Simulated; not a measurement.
C10H11BOs⁺ (relaxed from a model of OsCp(C5H4BH2), whose bonding it doesn't keep). Total charge 1; doublet. Geometry r2SCAN-D4/def2-SVP, that of the neutral singlet; atoms count from 1.

Cartesian coordinates in Å:
```
Os 0.141 0.096 0.111
C -0.005 0.703 2.243
C -0.141 -0.723 2.157
C -1.299 -1.007 1.363
C -1.886 0.252 0.967
C -1.086 1.305 1.517
H 0.789 1.238 2.765
H 0.522 -1.459 2.613
H -1.682 -1.997 1.118
H -2.788 0.377 0.369
H -1.265 2.374 1.402
C 0.362 -0.435 -1.974
B -1.042 -1.044 -1.941
C 1.448 -1.046 -1.218
C 2.238 -0.014 -0.623
C 1.678 1.254 -1.006
C 0.542 1.005 -1.837
H -1.996 -0.373 -2.269
H -1.179 -2.225 -1.705
H 1.601 -2.119 -1.100
H 3.108 -0.154 0.019
H 2.054 2.231 -0.701
H -0.114 1.761 -2.271
```

In the def2 sets Os takes a core potential; there is no spin–orbit coupling. Single mean-field runs in def2-TZVP are fitted with def2-universal-jkfit.

(1) Estimate the Mulliken populations from the PBE0/def2-TZVP orbitals of the program.

(2) Where does the spin sit?

(3) And the Mayer bond orders between heavy atoms (over 0.3)?

Answers

(1) 
```tsv
atom	charge (e)	spin (α − β)	d electrons
Os1	0.65	1.00	6.12
C2	-0.12	-0.02	–
C3	-0.15	-0.02	–
C4	-0.14	0.03	–
C5	-0.14	0.02	–
C6	-0.16	-0.02	–
H7	0.19	0.00	–
H8	0.19	0.00	–
H9	0.20	0.00	–
H10	0.20	0.00	–
H11	0.19	0.00	–
C12	0.03	0.02	–
B13	-0.23	-0.03	–
C14	-0.16	0.00	–
C15	-0.13	0.00	–
C16	-0.13	0.00	–
C17	-0.16	-0.01	–
H18	0.04	0.00	–
H19	0.04	0.00	–
H20	0.19	0.00	–
H21	0.19	0.00	–
H22	0.19	0.00	–
H23	0.19	0.00	–
```
Mulliken values depend strongly on the basis.

(2) Summed by element: Os 1.00, C 0.02, H 0.01, B -0.03, of 1 unpaired in all. Largest on single atoms: Os1 1.00, B13 -0.03, C4 0.03.

(3) Os1–C2 0.47 (2.22 Å); Os1–C3 0.45 (2.22 Å); Os1–C4 0.44 (2.20 Å); Os1–C5 0.45 (2.21 Å); Os1–C6 0.43 (2.22 Å); Os1–C12 0.41 (2.16 Å); Os1–C14 0.49 (2.19 Å); Os1–C15 0.43 (2.22 Å); Os1–C16 0.41 (2.22 Å); Os1–C17 0.51 (2.19 Å); C2–C3 1.20 (1.44 Å); C2–C6 1.20 (1.43 Å); C3–C4 1.22 (1.43 Å); C4–C5 1.19 (1.44 Å); C5–C6 1.23 (1.43 Å); C12–B13 1.08 (1.53 Å); C12–C14 1.13 (1.46 Å); C12–C17 1.13 (1.46 Å); C14–C15 1.22 (1.43 Å); C15–C16 1.19 (1.44 Å); C16–C17 1.21 (1.43 Å).
